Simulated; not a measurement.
CH₆OSiSn, SMILES `[OH][SnH]1[CH2][SiH2]1`. Total charge 0; spin multiplicity 1. Sn: def2 effective core potential. Geometry: relaxed with PBE0-D4/def2-TZVP. It is one conformer, not always the lowest.

```xyz
10

O     2.286    0.340    1.080
Sn    0.623    1.010    0.254
C    -1.013   -0.445    0.581
Si   -0.682   -0.449   -1.262
H     2.847   -0.105    0.442
H     0.373    2.567    0.876
H    -1.970   -0.056    0.922
H    -0.723   -1.341    1.128
H    -0.036   -1.648   -1.851
H    -1.705    0.128   -2.169
```

(1) What is the dipole moment at r2SCAN/def2-TZVPP? (Estimate.)

(2) And with PBE, B3LYP, ωB97M-V? (Best estimate.)

(3) Give the Mulliken charges with r2SCAN, PBE, B3LYP in def2-TZVPP. (An estimate is asked.)

Results:

(1) The program gave: 1.76 D, with components (-0.86, -0.32, -1.50) D in this frame, pointing from negative to positive charge.

(2) The program gave: PBE 1.63 D, B3LYP 1.92 D, ωB97M-V 2.00 D.

(3) The program gave:
```json
{"atom": "O1", "r2SCAN": "-0.56", "PBE": "-0.50", "B3LYP": "-0.55"}
{"atom": "Sn2", "r2SCAN": "0.69", "PBE": "0.67", "B3LYP": "0.73"}
{"atom": "C3", "r2SCAN": "-0.49", "PBE": "-0.45", "B3LYP": "-0.52"}
{"atom": "Si4", "r2SCAN": "0.16", "PBE": "0.05", "B3LYP": "0.13"}
{"atom": "H5", "r2SCAN": "0.19", "PBE": "0.18", "B3LYP": "0.17"}
{"atom": "H6", "r2SCAN": "-0.10", "PBE": "-0.09", "B3LYP": "-0.10"}
{"atom": "H7", "r2SCAN": "0.11", "PBE": "0.11", "B3LYP": "0.12"}
{"atom": "H8", "r2SCAN": "0.11", "PBE": "0.11", "B3LYP": "0.12"}
{"atom": "H9", "r2SCAN": "-0.06", "PBE": "-0.04", "B3LYP": "-0.05"}
{"atom": "H10", "r2SCAN": "-0.06", "PBE": "-0.04", "B3LYP": "-0.05"}
```

B3LYP here is the variant with VWN-RPA as its local correlation; programs differ in this.

Wall times of runs on this molecule (10 atoms): PBE0-D4/def2-TZVPP single point, 3 s; B97M-V/def2-TZVPP single point, 9.5 s; wB97M-V/def2-TZVPP single point, 12 s; PBE0-D4/def2-TZVP relaxation, 51 s; PBE0-D4/def2-TZVP vibrational analysis, 2.2 min. They ran on 4 threads of Arm Neoverse V1. The hosts were shared, so the times are rough. The program was a development build.
